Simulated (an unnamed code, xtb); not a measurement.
One start, two levels: ClH5O2Si2 (intended: SMILES O[Si@H](Cl)O[SiH3]), torsions set: Cl3-Si2-O4-Si5 = 60 deg, H6-O1-Si2-Cl3 = 120 deg, Si2-O4-Si5-H8 = -120 deg.

```xyz
10

O     -2.0108     0.7362    -1.6043
Si    -0.9677    -0.1226    -0.5464
Cl    -1.9543    -0.4306     1.2781
O      0.4593     0.8079    -0.2914
Si     1.4466    -0.0968     0.7901
H     -1.5221     1.5718    -1.8130
H     -0.6539    -1.4246    -1.1612
H      1.6799     0.6983     2.0045
H      2.7479    -0.3909     0.1685
H      0.7752    -1.3488     1.1750
```
Charge 0, spin multiplicity 1.

With GFN2-xTB in xtb 6.7.1 the first stationary point (very flat minimum (lowest mode 16 cm⁻¹; its symmetry is not resolved)) lies 24.2 kcal/mol below the start; the intended bonds are there; point group C1.

Question: What does PBE0/def2-TZVP, restricted in the unnamed code give from the same start?

Answer: The same connectivity: the first stationary point (very flat minimum (lowest mode 8 cm⁻¹; its symmetry is not resolved)) lies 15.8 kcal/mol below the start; the intended bonds are there; point group C1.
Bonds (Å): O1–Si2 1.623, O1–H6 0.959, Si2–Cl3 2.057, Si2–O4 1.616, Si2–H7 1.468, O4–Si5 1.643, Si5–H8 1.484, Si5–H9 1.482, Si5–H10 1.484; angles (°): Si2–O1–H6 119.4, O1–Si2–Cl3 110.4, O1–Si2–O4 111.7, O1–Si2–H7 106.7, Cl3–Si2–O4 107.8, Cl3–Si2–H7 109.1, O4–Si2–H7 111.2, Si2–O4–Si5 147.3, O4–Si5–H8 110.0, O4–Si5–H9 107.5, O4–Si5–H10 110.1, H8–Si5–H9 109.8, H8–Si5–H10 109.6, H9–Si5–H10 109.8.  Bonds are judged by distance (1.2 times the sum of covalent radii, 1.32 for bridging hydrogen, 1.5 where pieces are held stiffly; atoms across a flat four-ring of two O, N, S or halogen bridges, and doubly bridged s-block atoms, are not joined).
